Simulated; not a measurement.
Values are calculated unless marked as measured or tabulated.
Task: The berkelium ion Bk3.5+, configuration 1s1.5 2s2 2p6 3s2 3p6 3d10 4s2 4p6 4d10 4f14 5s2 5p6 5d10 5f8 6s2 6p6 (fractional occupations, a model configuration). Level of theory: scalar-relativistic Kohn-Sham, PBE, spin-unpolarised, spherical densities, finite nucleus; Fermi nuclear charge, rms radius 5.82 fm (estimated from 0.836 A^(1/3) + 0.57 fm) (a radial shooting solver on a logarithmic mesh with Libxc functionals). Some entries of the table are withheld. Estimate them.

orbital  occ.  eigenvalue (eV)  <1/r> (bohr^-1)
1s        1.5        -132934.9            135.5
2s          2        -25502.19            32.09
2p          6              (1)            26.01
3s          2        -6589.404            11.78
3p          6        -5304.681            10.09
3d         10        -4270.062            9.297
4s          2        -1762.228            5.163
4p          6        -1342.149              (2)
4d         10        -947.8329            4.049
4f         14        -541.5947              (3)
5s          2        -429.4169            2.375
5p          6        -295.4671            2.035
5d         10        -162.0417            1.709
6s          2         -90.4721            1.023
6p          6         -57.8364           0.8138
5f          8         -40.1960            1.181

Result: 
(1) 2p eigenvalue (eV): -20830.41
(2) 4p <1/r> (bohr^-1): 4.482
(3) 4f <1/r> (bohr^-1): 3.711

Cost: the calculation behind this took 0.17 s on one thread of Arm Neoverse V2. The host was shared with other jobs.
